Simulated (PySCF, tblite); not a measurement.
Isomers of C5H2Cl2OS, one GFN2-xTB conformer each. Single-point energies are computed at PBE0/pcSseg-1 (PySCF, gas phase, no added dispersion term), electronic only.

| SMILES | GFN2-xTB relative energy (kcal/mol) |
| --- | --- |
| O=C(Cl)c1sccc1Cl | 0.0 |
| O=C(Cl)c1ccc(Cl)s1 | 2.0 |
| O=C(Cl)c1cc(Cl)cs1 | 0.6 |

Conformers: `[O:1]=[C:2]([Cl:3])[c:4]1[s:5][cH:6][cH:7][c:8]1[Cl:9]` with O1–C2–C4–S5 180°; `[O:1]=[C:2]([Cl:3])[c:4]1[cH:5][cH:6][c:7]([Cl:8])[s:9]1` with O1–C2–C4–C5 180°; `[O:1]=[C:2]([Cl:3])[c:4]1[cH:5][c:6]([Cl:7])[cH:8][s:9]1` with O1–C2–C4–C5 180°.

Problem. What does PBE0/pcSseg-1 give for the same structures?

Solution. 
| SMILES | PBE0/pcSseg-1 E (Eh) | PBE0/pcSseg-1 (kcal/mol) | GFN2-xTB (kcal/mol) | point group |
| --- | --- | --- | --- | --- |
| O=C(Cl)c1cc(Cl)cs1 | -1584.71679 | 0.0 | 0.6 | Cs |
| O=C(Cl)c1ccc(Cl)s1 | -1584.71498 | 1.1 | 2.0 | Cs |
| O=C(Cl)c1sccc1Cl | -1584.71289 | 2.4 | 0.0 | Cs |

GFN2-xTB puts O=C(Cl)c1sccc1Cl lowest instead; measured from each level's own lowest isomer, the values differ by up to 2.4 kcal/mol (O=C(Cl)c1sccc1Cl: 0.0 against 2.4). Neighbours under 2.5 kcal/mol apart (O=C(Cl)c1cc(Cl)cs1 and O=C(Cl)c1ccc(Cl)s1; O=C(Cl)c1ccc(Cl)s1 and O=C(Cl)c1sccc1Cl) can change places with a better method, another conformer or zero-point energy.

Problem. Which frontier levels, dipoles and rotational constants go with these structures?

Solution. 
```
            SMILES  HOMO (eV, PBE0/pcSseg-1)  LUMO (eV)  dipole (D)       A, B, C (MHz)
O=C(Cl)c1cc(Cl)cs1                     -7.73      -2.70        2.96  1775, 613.9, 456.1
O=C(Cl)c1ccc(Cl)s1                     -7.67      -2.64        3.64  3104, 506.3, 435.3
  O=C(Cl)c1sccc1Cl                     -7.77      -2.56        4.62  1400, 937.7, 561.6
```

Problem. What happens when harmonic zero-point energies from GFN2-xTB frequencies are added?

Solution. 
```csv
SMILES,ZPE (kcal/mol),electronic (kcal/mol),with ZPE (kcal/mol)
O=C(Cl)c1cc(Cl)cs1,34.9,0.0,0.0
O=C(Cl)c1ccc(Cl)s1,35.0,1.1,1.2
O=C(Cl)c1sccc1Cl,35.0,2.4,2.5
```

The zero-point energies span 0.1 kcal/mol. The order is unchanged.

Wall times with 11 atoms in the input, where recorded: PBE0/pcSseg-1 NMR shielding in PySCF (3 runs), 24 to 65 s each. They ran on one thread of Arm Neoverse V1 (where recorded). Some hosts were shared with other jobs, which can slow a run.
